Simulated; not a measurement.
Question: The mean radii <r> (bohr) of the occupied orbitals of an atom or ion are listed with their occupations. Calculated with a radial shooting solver on a logarithmic mesh with Libxc functionals: Dirac Kohn-Sham, BLYP, spin-unpolarised, spherical densities, point nucleus.

orbital  occ.      <r>
1s1/2       2  0.01063
2s1/2       2  0.04373
2p1/2       2  0.03450
2p3/2       4  0.04706
3s1/2       2   0.1153
3p1/2       2   0.1073
3p3/2       4   0.1297
3d3/2       4   0.1108
3d5/2       6   0.1171
4s1/2       2   0.2480
4p1/2       2   0.2445
4p3/2       4   0.2860
4d3/2       4   0.2781
4d5/2       6   0.2894
4f5/2       6   0.2696
4f7/2       8   0.2749
5s1/2       2   0.4959
5p1/2       2   0.5076
5p3/2       4   0.5920
5d3/2       4   0.6346
5d5/2       6   0.6614
6s1/2       2    1.050
6p1/2       2    1.140
5f5/2       6   0.8195
6p3/2       4    1.381
5f7/2       8   0.8411
6d3/2     1.2    1.827
7s1/2       1    2.456
6d5/2     1.8    1.928

Name the element and its charge. Open shells, if any, are shared by 2j + 1.

Answer: Z = 107, bohrium, charge +3: Bh3+ in [Rn] 5f14 6d3 7s1. The 1s radius gives Z: for a bare nucleus <r> = (2 gamma + 1)/(2Z) with gamma = sqrt(1 - (Z/c)^2), 0.01051 bohr for Z = 107, and screening makes it slightly larger (0.01063 here). The occupations add up to 104, and the charge is Z minus that.

Run time: the calculation behind this needed 0.2 s of wall time on one thread (processor not recorded).
